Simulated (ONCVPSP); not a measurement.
**Scattering properties, ONCV potential for Pa**

```json
{
 "Element": "protactinium (Pa)",
 "Generator": "ONCVPSP 4.0.1",
 "Type": "optimised norm-conserving Vanderbilt (ONCV)",
 "Functional": "PBEsol",
 "Relativity": "scalar-relativistic",
 "Frozen core": "[Xe] 4f14 5d10",
 "Valence charge": "13",
 "Reference configuration": "5f2 6s2 6p6 6d1 7s2",
 "Partial waves": "6s+7s: rc 2.45 bohr, ncon 4, nbas 7, qcut 4.7 1/bohr, 3 projectors, debl 2.2 Ha; 6p: rc 1.90 bohr, ncon 4, nbas 8, qcut 4.4 1/bohr, 1 projector; 6d: rc 3.60 bohr, ncon 3, nbas 8, qcut 5 1/bohr, 2 projectors, debl 3.5 Ha; 5f: rc 1.70 bohr, ncon 4, nbas 9, qcut 10.3 1/bohr, 2 projectors, debl 1 Ha",
 "Local potential": "polynomial inside 1.40 bohr (lpopt 5, dvloc0 0 Ha)",
 "Core correction": "Teter function, fcfact 4, rcfact 1.3"
}
```

The phase is arctan(r·R′/R) of the radial function R(r), unwrapped; energies in Ha, scanned from -3 to 5 Ha. A pole is an energy at which the radial function vanishes at the test radius. The pseudo phase is shifted by a multiple of π to meet the all-electron one at the reference energy, and phase errors are pseudo minus all-electron; the curves can meet again beyond the range given. Levels narrower than the energy grid can be missing from the lists of poles.

| channel | radius (bohr) | reference energy (Ha) | poles, all-electron | poles, pseudo | unbroken range about the reference energy with phases within 0.05 rad | phase error 1 Ha above the reference energy (rad) |
| --- | --- | --- | --- | --- | --- | --- |
| s | 2.49 | -0.15 | -1.50, 2.98 | -1.50, 2.99 | the whole range | +0.000 |
| p | 1.92 | -0.82 | 1.02 | -0.95, 1.17 | -0.9 to 4.3 | +0.012 |
| d | 3.65 | -0.09 | 0.16, 2.05 | 0.16, 1.99, 4.25 | below 0.6 | -0.212 |
| f | 1.73 | -0.09 | 0.84 | 0.84 | the whole range | -0.000 |

Note: ghosts flagged at negative energy: p at -25.7 eV; GHOST(+) flagged for s at 4.3 eV, d at 118.3 eV. A true bound ghost makes a file unfit for plane-wave use.

Phases in the s channel:

```json
{"E (Ha)": "-2.98", "all-electron": "1.300", "pseudo": "1.300"}
{"E (Ha)": "-2.54", "all-electron": "1.220", "pseudo": "1.220"}
{"E (Ha)": "-2.10", "all-electron": "0.897", "pseudo": "0.897"}
{"E (Ha)": "-1.66", "all-electron": "-1.395", "pseudo": "-1.395"}
{"E (Ha)": "-1.22", "all-electron": "-1.707", "pseudo": "-1.707"}
{"E (Ha)": "-0.78", "all-electron": "-1.842", "pseudo": "-1.843"}
{"E (Ha)": "-0.34", "all-electron": "-2.022", "pseudo": "-2.022"}
{"E (Ha)": "0.10", "all-electron": "-2.468", "pseudo": "-2.468"}
{"E (Ha)": "0.54", "all-electron": "-3.640", "pseudo": "-3.640"}
{"E (Ha)": "0.98", "all-electron": "-4.280", "pseudo": "-4.280"}
{"E (Ha)": "1.42", "all-electron": "-4.488", "pseudo": "-4.488"}
{"E (Ha)": "1.86", "all-electron": "-4.587", "pseudo": "-4.587"}
{"E (Ha)": "2.30", "all-electron": "-4.647", "pseudo": "-4.647"}
{"E (Ha)": "2.74", "all-electron": "-4.691", "pseudo": "-4.691"}
{"E (Ha)": "3.18", "all-electron": "-4.728", "pseudo": "-4.728"}
{"E (Ha)": "3.62", "all-electron": "-4.765", "pseudo": "-4.765"}
{"E (Ha)": "4.06", "all-electron": "-4.806", "pseudo": "-4.806"}
{"E (Ha)": "4.50", "all-electron": "-4.861", "pseudo": "-4.861"}
{"E (Ha)": "4.94", "all-electron": "-4.956", "pseudo": "-4.957"}
```

The ONCVPSP run behind this took 8.9 s of wall time on one thread (processor not recorded).
